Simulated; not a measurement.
Input:

Input:
```yaml
crystal:
  periodic: [false, false, false]
  atoms:
    - {symbol: C, position_ang: [2.77981148, -0.17098900, -0.12584538]}
    - {symbol: C, position_ang: [1.47525238, 0.10703501, -0.78958576]}
    - {symbol: C, position_ang: [0.57267266, 0.98195761, 0.03567608]}
    - {symbol: C, position_ang: [-0.57983380, 0.64179947, 0.60829462]}
    - {symbol: C, position_ang: [-1.28012527, -0.68220952, 0.55241454]}
    - {symbol: C, position_ang: [-2.62571640, -0.59691299, -0.17710491]}
    - {symbol: H, position_ang: [3.66607344, -0.38505881, -0.70733497]}
    - {symbol: H, position_ang: [2.83419652, -0.27144666, 0.94934368]}
    - {symbol: H, position_ang: [1.65775165, 0.58904950, -1.75724323]}
    - {symbol: H, position_ang: [0.96735056, -0.83702599, -1.03201184]}
    - {symbol: H, position_ang: [0.93594580, 1.99444876, 0.18536881]}
    - {symbol: H, position_ang: [-1.10159491, 1.40886173, 1.17569819]}
    - {symbol: H, position_ang: [-1.45530436, -1.03052130, 1.57620508]}
    - {symbol: H, position_ang: [-0.65180871, -1.43629314, 0.07642324]}
    - {symbol: H, position_ang: [-3.27831882, 0.14387486, 0.29012679]}
    - {symbol: H, position_ang: [-2.48310977, -0.30218800, -1.21828921]}
    - {symbol: H, position_ang: [-3.14354781, -1.55778430, -0.16138170]}
basis:
  gaussian:
    orbitals: cc-pVTZ
magnetization: {spin_polarized: true, initial_magnetization: 1}
correlation: {method: ccsd_t, electrons: outside_noble_gas}
```

Problem. Predict the final energy.

Solution. -234.72980 Eh (CCSD(T)/cc-pVTZ). The basis has 334 functions.

It need not be the lowest isomer of its formula.
